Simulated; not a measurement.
Input and output for AlMe2Br (C₂H₆AlBr).

```yaml
crystal:
  periodic: [false, false, false]
  atoms:
    - {symbol: Al, position_ang: [-0.312785, -0.533427, 0.000169]}
    - {symbol: C, position_ang: [1.632147, -0.624115, -0.001933]}
    - {symbol: H, position_ang: [2.039392, -0.197096, 0.931015]}
    - {symbol: H, position_ang: [2.053515, -0.026364, -0.828229]}
    - {symbol: H, position_ang: [2.011171, -1.652895, -0.094903]}
    - {symbol: C, position_ang: [-1.341062, 1.119940, 0.004052]}
    - {symbol: H, position_ang: [-1.187381, 1.670736, -0.940277]}
    - {symbol: H, position_ang: [-1.007945, 1.790884, 0.814173]}
    - {symbol: H, position_ang: [-2.421820, 0.949688, 0.121141]}
    - {symbol: Br, position_ang: [-1.465221, -2.497352, -0.005209]}
basis:
  gaussian: {orbitals: aug-cc-pVDZ, final_grid: {core_spheres: 20, valence_spheres: 16, degree: 47}, point_charges: [{charge: 2.00, position_ang: [4.580, -0.957, 0.511]}]}
magnetization: {spin_polarized: true, initial_magnetization: 2}
hamiltonian: {xc: {name: revPBE}}
scf: {omitted_lower_state_checks: [starts]}
```

```sh
$ dft run in.yaml --threads 4 --pin off --events-out ev --progress --plain --max-ram 3916MiB
```

Shortened log:

```
Functional definition: revPBE
1627 factors; their error is unknown
mean field evaluation 1: about -78777.9136 eV, gradient 7.1e1 eV
mean field evaluation 2: about -78227.8971 eV, gradient 2.4e2 eV
mean field evaluation 4: about -78811.1863 eV, gradient 1.8e1 eV
mean field evaluation 8: about -78814.8999 eV, gradient 1.6e0 eV
mean field evaluation 16: about -78814.8392 eV, gradient 2.4e-2 eV
mean field -78814.83923123 eV, -2896.3919191310 hartree, gradient 1.1e-5 eV, S^2 2.003222; 0 other end points of the search recorded, 0 dependent functions left out
reference -78814.83938990 eV, -2896.3919249618 hartree; 34, 32 occupied and 129, 131 virtual orbitals, 1627 factors
Total energy: -78814.83938990 eV, -2896.3919249618 hartree
Checks for a lower state left out: starts
```

Hardware: 4 threads of Intel Xeon Platinum 8488C on a shared host. Wall time 8 s.
